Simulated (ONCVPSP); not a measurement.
**Transferability test, ONCV potential for Np (Z = 93)**

ONCVPSP 4.0.1 input, shortened (lines: element, Z, core and valence counts, functional; n l f; lmax; l rc ep ncon nbas qcut; lloc lpopt rc5 dvloc0; l nproj debl; icmod fcfact rcfact), LDA (Perdew-Wang 92), scalar-relativistic:

```
  Np 93.00   15    3  -001012      upf
    1    0    2.00
    2    0    2.00
    2    1    6.00
    3    0    2.00
    3    1    6.00
    3    2   10.00
    4    0    2.00
    4    1    6.00
    4    2   10.00
    4    3   14.00
    5    0    2.00
    5    1    6.00
    5    2   10.00
    6    0    2.00
    6    1    6.00
    5    3    4.00
    6    2    1.00
    7    0    2.00
    3
    0    3.55    0.00    3    8    1.90
    1    3.85    0.23    3    7    1.70
    2    2.80    0.00    4    9    2.90
    3    1.50    0.00    4    9    9.80
    4    5    1.35    0.00
    0    3    2.10
    1    1    2.20
    2    2    1.90
    3    2    2.40
    0    0.00    0.00
```

In the p channel the program set the typed energies aside and used 0.050 Ha.

Energies are relative to the spin-unpolarised reference configuration 5f4 6d1 7s2; without spin polarisation the order of configurations can differ from experiment. Not all tests gave a result: 1 of 4 tests not solved or not reliable.

| valence configuration | charge | ΔE all-electron (eV) | error AE − PS (meV) |
| --- | --- | --- | --- |
| 5f4 6d1 7s1 | +1 | 7.042 | +7.7 |
| 5f4 6d1 7s0 | +2 | 19.592 | +79 |
| 5f5 6d1 7s0 | +1 | 7.603 | -329 |

Levels in the configuration 5f4 6d1 7s0:

```tsv
level	all-electron (eV)	pseudo (eV)
5f	-17.748	-17.718
6d	-14.549	-14.418
```

Note: ghosts flagged at negative energy: s at -118.6 eV, p at -153.2 eV (a further GHOST(-) flag falls on a real empty level of the atom); GHOST(+) flagged for s at 78.9 eV, d at 132.7 eV. A true bound ghost makes a file unfit for plane-wave use.

The ONCVPSP run behind this took 9.4 s (wall time) on one thread (processor not recorded).
